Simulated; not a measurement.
The numbers below are computed, except where a source is named.
Pt2+, 76 electrons, occupied as [Xe] 4f14 5d8 (the NIST ground configuration). Level of theory: Dirac Kohn-Sham, PBE, spin-unpolarised, spherical densities, point nucleus; open shells fill j = l - 1/2 first (a radial shooting solver on a logarithmic mesh with Libxc functionals).

Radial electron density D(r) = 4 pi r^2 rho(r):

| r (bohr) | D(r) (e/bohr) |
|---|---|
| 0.001142 | 12.27 |
| 0.001319 | 15.12 |
| 0.001524 | 18.55 |
| 0.001745 | 22.40 |
| 0.002016 | 27.21 |
| 0.002328 | 32.83 |
| 0.002689 | 39.31 |
| 0.003105 | 46.66 |
| 0.003586 | 54.83 |
| 0.004141 | 63.71 |
| 0.004783 | 73.05 |
| 0.005524 | 82.51 |
| 0.006379 | 91.61 |
| 0.007367 | 99.78 |
| 0.008508 | 106.4 |
| 0.009748 | 110.6 |
| 0.01126 | 112.5 |
| 0.013 | 111.8 |
| 0.01501 | 108.8 |
| 0.01734 | 104.6 |
| 0.02003 | 100.9 |
| 0.02313 | 99.52 |
| 0.02671 | 102.3 |
| 0.03085 | 109.8 |
| 0.03562 | 121.2 |
| 0.04114 | 133.4 |
| 0.04751 | 142.4 |
| 0.05487 | 144.3 |
| 0.06287 | 138.6 |
| 0.0726 | 127.2 |
| 0.08385 | 116.6 |
| 0.09684 | 113.3 |
| 0.1118 | 119.5 |
| 0.1292 | 130.0 |
| 0.1492 | 134.4 |
| 0.1723 | 125.2 |
| 0.1989 | 104.1 |
| 0.2298 | 82.73 |
| 0.2653 | 72.88 |
| 0.3064 | 76.75 |
| 0.3539 | 84.90 |
| 0.4055 | 85.63 |
| 0.4683 | 74.65 |
| 0.5408 | 56.48 |
| 0.6245 | 39.47 |
| 0.7213 | 28.49 |
| 0.833 | 23.04 |
| 0.962 | 19.99 |
| 1.111 | 16.89 |
| 1.283 | 13.16 |
| 1.482 | 9.357 |
| 1.711 | 6.112 |
| 1.976 | 3.692 |
| 2.264 | 2.125 |
| 2.615 | 1.077 |
| 3.02 | 0.4832 |
| 3.488 | 0.1866 |
| 4.028 | 0.05976 |
| 4.652 | 0.01521 |
| 5.372 | 0.002959 |

D(r) has 4 maxima, at r = 0.0116, 0.0527, 0.147, 0.383 bohr, and minima at 0.0228, 0.0945, 0.272 bohr, inside which lie 2.03, 11.08, 30.04 electrons.

Run time: the run behind this took 0.17 s of wall time on one thread (processor not recorded).
